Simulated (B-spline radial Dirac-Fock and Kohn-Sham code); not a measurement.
**Core-level shifts of radium with charge state**

Model: ΔSCF Dirac-Fock with Breit, self-energy and vacuum polarisation, finite nucleus, configuration average. Program: a radial atomic solver. Each ion is free and in its tabulated ground configuration. Correlation energy is missing from these numbers.

Reference: Ra⁷²⁺, [Ne] 3s2 3p4, with K 110362.1 eV, L1 25414.6 eV. Shifts from it, in eV (a dash: the subshell is empty, belongs to an open shell averaged over j, or its hole state is left out as unreliable):

```
  ion  configuration        K       L1
Ra⁷³⁺   [Ne] 3s2 3p3   +253.9   +211.4
Ra⁷⁴⁺   [Ne] 3s2 3p2   +510.0   +424.3
Ra⁷⁵⁺   [Ne] 3s2 3p1        ?        ?
Ra⁷⁶⁺       [Ne] 3s2  +1028.7   +854.6
Ra⁷⁷⁺       [Ne] 3s1        –        –
Ra⁷⁸⁺   [He] 2s2 2p6  +1540.2  +1268.4
Ra⁷⁹⁺   [He] 2s2 2p5  +2151.2  +1655.2
Ra⁸⁰⁺   [He] 2s2 2p4  +2768.0  +2044.9
```

**Question.** Give the missing shifts for Ra⁷⁵⁺.

**Answer.** K +768.2, L1 +638.7 (eV).

Values without a named source are computed, but for edge energies of neutral atoms, which are taken from tables.
